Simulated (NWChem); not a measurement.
System: C2H7FOSi; SMILES OC[C@H](F)[SiH3]

Input file for NWChem:

```
start job
memory heap 200 mb stack 900 mb global 1100 mb
geometry units angstroms
  O     -0.539687     1.762964    -0.249971
  C     -1.126928     0.700943     0.468991
  C     -0.480869    -0.559137    -0.080517
  F     -0.499112    -1.544915     0.895986
  Si     1.322961    -0.124777    -0.593903
  H     -0.795978     2.606415     0.137588
  H     -0.890623     0.768855     1.538918
  H     -2.219112     0.706604     0.351407
  H     -1.059434    -0.966036    -0.914606
  H      1.946254     0.633213     0.487827
  H      1.997760    -1.417763    -0.740081
  H      1.290738     0.591322    -1.861809
end
basis spherical
  * library def2-svp
end
dft
  xc pbe0
  iterations 150
end
driver
  maxiter 120
end
task dft optimize
```

Parts of the log:

```
             Northwest Computational Chemistry Package (NWChem) 7.3.0
             --------------------------------------------------------

 C1  symmetry detected

                             Geometry "geometry" -> ""
                             -------------------------

 Output coordinates in angstroms (scale by  1.889725989 to convert to a.u.)

  No.       Tag          Charge          X              Y              Z
 ---- ---------------- ---------- -------------- -------------- --------------
    1 O                    8.0000     0.06465207     1.81687080    -0.00143727
    2 C                    6.0000    -1.03400732     0.93651478     0.08555562
    3 C                    6.0000    -0.51782923    -0.39832379    -0.42328527
    4 F                    9.0000    -1.25249503    -1.42306711     0.15621148
    5 Si                  14.0000     1.34503019    -0.53044301     0.04397885
    6 H                    1.0000    -0.14379398     2.65006920     0.43402490
    7 H                    1.0000    -1.35479612     0.80556017     1.12725678
    8 H                    1.0000    -1.88487524     1.31512141    -0.49702893
    9 H                    1.0000    -0.68000874    -0.49796448    -1.50021528
   10 H                    1.0000     1.50364812    -0.14336266     1.44333297
   11 H                    1.0000     1.67617618    -1.94959070    -0.11380795
   12 H                    1.0000     2.11948509     0.28986085    -0.87729359

 Effective nuclear repulsion energy (a.u.)     245.9338379284

                                Z-matrix (autoz)
                                --------

 Units are Angstrom for bonds and degrees for angles

      Type          Name      I     J     K     L     M      Value
      ----------- --------  ----- ----- ----- ----- ----- ----------
    1 Stretch                  1     2                       1.41055
    2 Stretch                  1     6                       0.96296
    3 Stretch                  2     3                       1.51893
    4 Stretch                  2     7                       1.09781
    5 Stretch                  2     8                       1.09851
    6 Stretch                  3     4                       1.38768
    7 Stretch                  3     5                       1.92511
    8 Stretch                  3     9                       1.09362
    9 Stretch                  5    10                       1.46054
   10 Stretch                  5    11                       1.46579
   11 Stretch                  5    12                       1.45651
   12 Bend                     1     2     3               105.25589
   13 Bend                     1     2     7               111.13501
   14 Bend                     1     2     8               110.82318
   15 Bend                     2     1     6               110.09206
   16 Bend                     2     3     4               109.21715
   17 Bend                     2     3     5               107.92922
   18 Bend                     2     3     9               111.07312
   19 Bend                     3     2     7               108.20077
   20 Bend                     3     2     8               112.85744
   21 Bend                     3     5    10               108.62994
   22 Bend                     3     5    11               105.00655
   23 Bend                     3     5    12               108.80501
   24 Bend                     4     3     5               111.11626
   25 Bend                     4     3     9               105.39284
   26 Bend                     5     3     9               112.10248
   27 Bend                     7     2     8               108.54278
   28 Bend                    10     5    11               109.58433
   29 Bend                    10     5    12               113.51656
   30 Bend                    11     5    12               110.92004
   31 Torsion                  1     2     3     4         153.09524
   32 Torsion                  1     2     3     5          32.17955
   33 Torsion                  1     2     3     9         -91.08378
   34 Torsion                  2     3     5    10          46.96299
   35 Torsion                  2     3     5    11         164.13029
   36 Torsion                  2     3     5    12         -77.06651
   37 Torsion                  3     2     1     6        -171.05852
   38 Torsion                  4     3     2     7          34.20732
   39 Torsion                  4     3     2     8         -85.91787
   40 Torsion                  4     3     5    10         -72.75996
   41 Torsion                  4     3     5    11          44.40734
   42 Torsion                  4     3     5    12         163.21054
   43 Torsion                  5     3     2     7         -86.70837
   44 Torsion                  5     3     2     8         153.16644
   45 Torsion                  6     1     2     7         -54.15181
   46 Torsion                  6     1     2     8          66.63175
   47 Torsion                  7     2     3     9         150.02830
   48 Torsion                  8     2     3     9          29.90311
   49 Torsion                  9     3     5    10         169.59791
   50 Torsion                  9     3     5    11         -73.23479
   51 Torsion                  9     3     5    12          45.56841

                           NWChem Geometry Optimization
                           ----------------------------

[...]

      ----------------------
      Optimization converged
      ----------------------

  Step       Energy      Delta E   Gmax     Grms     Xrms     Xmax
  ---- ---------------- -------- -------- -------- -------- --------
@   16    -544.27332772 -1.7D-07  0.00003  0.00001  0.00044  0.00104
                                     ok       ok       ok       ok

                                Z-matrix (autoz)
                                --------

 Units are Angstrom for bonds and degrees for angles

[...]
```

Level: PBE0/def2-SVP. Not confirmed as a minimum by frequencies.
